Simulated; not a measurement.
# Calibrating MP2/def2-TZVPP on molecular compounds of N

The vertical ionisation energy (cation less neutral) in eV of 7 molecular compounds of N: x at MP2/def2-TZVPP, y at CCSD(T)/def2-TZVPP. Shapes, held fixed at every level: PBE0-D4/def2-TZVP. Flexible molecules stand in one conformer, not always the lowest. Programs: an electronic-structure code.

| molecule | x (eV) | y (eV) |
| --- | --- | --- |
| C6H15NSi (SMILES C=CCN([SiH3])C(C)C) | 8.48 | 8.19 |
| C4H12ClNSi (SMILES CC(C)N(C)[SiH2]Cl) | 9.01 | ? |
| C2H9GeN (SMILES CC[NH][GeH3]) | 9.10 | 8.85 |
| C2H8BNSi (SMILES BN([SiH3])C=C) | 9.31 | 9.20 |
| CH8BGeN (SMILES B[N](C)[GeH3]) | 10.23 | 9.95 |
| CH10BNSi2 (SMILES BN([SiH3])[SiH2]C) | 10.86 | 10.42 |
| CH7B2N (SMILES BN(B)C) | 11.26 | 11.00 |

Q: Fit y = c + s·x to the known rows and predict y for C4H12ClNSi.

A: 
1. Means of the 6 rows: x = 9.8733, y = 9.602.
2. Σ(Δx)² = 5.8803, Σ(Δx·Δy) = 5.6452, so the slope is 5.6452/5.8803 = 0.96002.
3. Intercept: 9.602 − (0.96002) × 9.8733 = 0.123. The largest residual of the fit is 0.14.
4. C4H12ClNSi: 0.123 + 0.96002 × 9.01 = 8.77 eV.

CCSD(T)/def2-TZVPP gives 8.73 eV, so the prediction is off by +0.04 eV, within the largest residual. Uncorrected, MP2/def2-TZVPP misses C4H12ClNSi by +0.28 eV, and the other rows by 0.27 on average. The line removes about 85 % of this miss. Left out in turn, the other rows are missed by 0.11 eV on average, so much of the error is systematic among these molecules. Cations run unrestricted. Relativity is left out for Ge. Outer-core shells of Ge are correlated, in sets that cover them unevenly.

Run times: 7 timed runs behind this (CCSD(T)/def2-TZVPP single point; inputs of 11 to 23 atoms) took 3.3 to 35 s of wall time each (median 6 s), on one NVIDIA H100 GPU, with 2 to 4 threads of AMD EPYC 7R13 (where recorded). Launch command of the longest: `dft run in.yaml --threads 4 --pin off --events-out ev --progress --plain --max-ram 66560MiB --backend cuda --devices 0, --max-vram 37GiB`. Some hosts and some GPUs were shared, so the times are rough. The program was a development build.
